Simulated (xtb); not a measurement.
xtb was given this input for hexachlorodisiloxane. The run reports a solvation free energy of exactly zero despite the ALPB flag, so its results shouldn't be read as showing the effect of acetone:
```
$ xtb mol.xyz --gfn 0 --alpb acetone --json

# file mol.xyz
9

Cl     2.25161787     0.11558785    -1.77772796
Si     1.56528168     0.36778438     0.07993072
Cl     2.56435863    -0.72295361     1.41720803
Cl     1.47891432     2.29790753     0.58709745
O      0.04941703    -0.20957542     0.10145374
Si    -1.55065934    -0.42979707    -0.04991088
Cl    -2.08761438     0.28356227    -1.83676581
Cl    -2.41439682     0.57475041     1.44354087
Cl    -1.82817662    -2.39916145     0.09418226
```

### Question
Give the HOMO-LUMO gap at the level xtb with GFN0-xTB with ALPB(acetone).

### Answer
6.00 eV

### Question
What total energy does GFN0-xTB with ALPB(acetone) give?

### Answer
-32.8135 Eh

### Question
Estimate the partial charges in atom order that GFN0-xTB with ALPB(acetone) returns for this input.

### Answer
Cl1 -0.16, Si2 0.75, Cl3 -0.15, Cl4 -0.16, O5 -0.56, Si6 0.75, Cl7 -0.16, Cl8 -0.16, Cl9 -0.15
